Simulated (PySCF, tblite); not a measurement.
C7H9FGaN.
Cartesian coordinates in Å at the GFN2-xTB level; atoms count from 1:
```xyz
19
C7H9FGaN angstrom
C     -1.9350   -1.4786    0.2319
N     -1.3436   -0.1546    0.0900
Ga    -2.4083    1.2851   -0.4522
F     -4.0766    1.1258    0.0250
C      0.0353   -0.0292    0.0572
C      0.9085   -1.1141   -0.0577
C      2.2762   -0.9090   -0.0706
C      2.8089    0.3635    0.0308
C      1.9534    1.4473    0.1628
C      0.5901    1.2502    0.1799
H     -3.0160   -1.3557    0.3530
H     -1.5415   -1.9793    1.1207
H     -1.7522   -2.1120   -0.6441
H     -2.1076    2.4990   -1.3308
H      0.5255   -2.1189   -0.1385
H      2.9335   -1.7613   -0.1640
H      3.8773    0.5129    0.0150
H      2.3542    2.4452    0.2620
H     -0.0920    2.0928    0.3222
```

Jobs on this species (19 atoms, 98 electrons) with PySCF (density fitting) and tblite. Hardware of each: one thread of an Arm Neoverse N1, shared host. The host was shared with other jobs, so the times are rough.

```tsv
level and settings	work	basis functions	SCF cycles	wall time
PBE0/pcSseg-1	shieldings, ring-centre shieldings, charges and field gradients	239	?	?
GFN2-xTB	L-BFGS relaxation	–	–	–
GFN2-xTB	Hessian by finite differences	–	–	–
```

**Question.** Fill in the missing figures.

**Answer.** 
- PBE0/pcSseg-1; shieldings, ring-centre shieldings, charges and field gradients: 2.1 min, 13 SCF cycles
